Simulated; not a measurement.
def2 core potentials replace the inner electrons of Sn.

Cartesian coordinates (Å):
```xyz
59

Sn     2.6151    -0.0804    -0.9735
Sn     1.0188     2.7586    -0.5815
Sn    -2.2460     2.7672    -0.9832
Sn    -3.8918    -0.0376    -0.4965
Sn    -2.2794    -2.8742    -0.8976
Sn     0.9869    -2.8903    -0.4854
O      1.9753     1.2874     0.5321
O     -0.7417     2.8640     0.5307
O     -3.0459     1.5407     0.5674
O     -3.0660    -1.5909     0.6169
O     -0.7812    -2.9338     0.6166
O      1.9515    -1.3827     0.5704
Sn     1.3809    -0.0273     2.1740
Sn    -1.5752     1.6938     2.1389
Sn    -1.5903    -1.7122     2.1892
O     -0.5959    -0.0259     1.3540
O      0.3060     1.6056     3.1725
O     -2.4343     0.0130     3.1865
O      0.3478    -1.7092     3.1359
O      1.8048     1.4775    -2.0988
O     -0.4855     2.8168    -2.0955
O     -3.2200     1.2623    -2.0496
O     -3.2371    -1.3920    -2.0091
O     -0.5167    -2.9799    -2.0034
O      1.7879    -1.6665    -2.0471
Sn     0.3353     1.5937    -3.6666
Sn    -2.6287    -0.0937    -3.6154
Sn     0.3175    -1.8170    -3.6094
O     -0.6533    -0.0919    -2.8163
O     -1.5910     1.5008    -4.6303
O     -1.6079    -1.7305    -4.5783
O      1.1838    -0.1319    -4.6422
H      4.3187    -0.0913    -1.1271
H      1.8675     4.2401    -0.4876
H     -3.0918     4.2442    -1.1368
H     -5.5936    -0.0230    -0.3407
H     -3.1431    -4.3448    -1.0057
H      1.8213    -4.3752    -0.3454
H     -2.3039     2.9528     3.0523
H     -2.3354    -2.9160     3.1613
H      0.6962     2.3531     3.6643
H     -3.2394     0.0291     3.7393
H      0.4686    -1.9616     4.0715
H      1.0449     2.8092    -4.6492
H     -4.0598    -0.0994    -4.5629
H      1.0128    -3.0677    -4.5576
H     -1.9407     2.0944    -5.3220
H     -1.9698    -2.3475    -5.2428
H      1.9255    -0.1458    -5.2772
C      3.2507     0.0198     3.3294
C      3.6703     1.4670     3.5656
C      3.1200    -0.8157     4.5987
H      3.9417    -0.4734     2.6134
H      4.6812     1.4896     4.0263
H      2.9915     1.9861     4.2734
H      3.7182     2.0525     2.6265
H      2.3624    -0.4013     5.2960
H      2.8734    -1.8751     4.3876
H      4.0885    -0.8132     5.1436
```
Charge +2, spin multiplicity 1.

Q: Estimate the LUMO, total energy and HOMO–LUMO gap that the program with CAM-B3LYP-D3(BJ)/def2-SVP // PBE-D3(BJ)/def2-SVP returns for this input.

A: 
```yaml
LUMO: -6.40 eV
total_energy: -4203.3119 Ha
HOMO–LUMO gap: 7.25 eV
```
